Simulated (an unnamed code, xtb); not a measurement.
Pulling on the H–H spacing in H6 ring (multiplicity 1 held). Energies count from the point at 0.900 Å.
Geometry at that point (charge 0, multiplicity 1):
```xyz
6

H      0.90000     0.00000     0.00000
H      0.45000     0.77942     0.00000
H     -0.45000     0.77942     0.00000
H     -0.90000     0.00000     0.00000
H     -0.45000    -0.77942     0.00000
H      0.45000    -0.77942     0.00000
```

```
level                                  energy at R = 3.600 Å (eV)  minus FCI/cc-pVDZ  cost
-------------------------------------  --------------------------  -----------------  ----
GFN2-xTB                                                   12.290              2.119     -
R-HF/cc-pVDZ                                               22.962             12.791     -
U-HF/cc-pVDZ                                                6.473             -3.698     -
R-MP2/cc-pVDZ                                              17.384              7.213     -
U-MP2/cc-pVDZ                                               9.503             -0.667     -
R-SCS-MP2/cc-pVDZ                                          16.036              5.866     -
U-SCS-MP2/cc-pVDZ                                           9.697             -0.474     -
R-CCSD/cc-pVDZ                                             -4.091            -14.261     -
U-CCSD/cc-pVDZ                                             10.090             -0.081     -
R-CCSD(T)/cc-pVDZ                                          -7.859            -18.029     -
U-CCSD(T)/cc-pVDZ                                          10.158             -0.012    ×1
R-CCSDT/cc-pVDZ                                            -3.592            -13.762     -
CASSCF(6,6)/cc-pVDZ                                         8.151             -2.019     -
SC-NEVPT2 on CASSCF(6,6)/cc-pVDZ                            9.681             -0.490     -
FIC-NEVPT4(SD) on CASSCF(6,6)/cc-pVDZ                      10.119             -0.051     -
FIC-MRCISD on CASSCF(6,6)/cc-pVDZ                          10.117             -0.053     -
FIC-MRCISD+Q on CASSCF(6,6)/cc-pVDZ                        10.171              0.001     -
FCI/cc-pVDZ                                                10.170              0.000   ×10
```

 Full CI is exact for the correlated electrons in its own basis alone.

The rows run from -7.859 (R-CCSD(T)/cc-pVDZ) to 22.962 eV (R-HF/cc-pVDZ). In cc-pVDZ the value moves R-HF 22.962, R-MP2 17.384, R-CCSD -4.091, R-CCSD(T) -7.859, a shift of -30.820 from R-HF to R-CCSD(T). The negative R-CCSD, R-CCSD(T) and R-CCSDT values are a failure of restricted coupled cluster, whose curve turns over as the bonds break, and not the true energy of the stretched ring, which full CI puts 10.170 eV above the point at 0.900 Å.

Restricted levels (R-, RO-) in cc, def2 and unpolarised 6-31G sets keep to the state of the molecule at rest. Unrestricted levels (U-) break spin symmetry where that is lower. Active spaces are followed from rest. Full CI gives the lowest state of the spin. Curves can end on different states.

Doubts at one or more of the structures used: a restricted determinant that unrestricted orbitals would lower (R-HF/cc-pVDZ, R-MP2/cc-pVDZ, R-SCS-MP2/cc-pVDZ, R-CCSD/cc-pVDZ, R-CCSD(T)/cc-pVDZ, R-CCSDT/cc-pVDZ); a spin-contaminated determinant (U-HF/cc-pVDZ, U-MP2/cc-pVDZ, U-SCS-MP2/cc-pVDZ, U-CCSD/cc-pVDZ, U-CCSD(T)/cc-pVDZ); other coupled-cluster roots lie near (R-CCSD/cc-pVDZ, R-CCSD(T)/cc-pVDZ, R-CCSDT/cc-pVDZ); T1 above 0.05 (R-CCSD/cc-pVDZ, R-CCSD(T)/cc-pVDZ, R-CCSDT/cc-pVDZ).

The values were computed with the unnamed code with Gaussian orbitals; xtb for the GFN methods. Values without a source in brackets are computed. The GFN methods have no spin term and hold the electronic entropy of 300 K.

Costs are rough ratios of core time to U-CCSD(T)/cc-pVDZ (about 2.8 s over the structures, on one shared machine); a dash marks a level with no comparable run of its own.
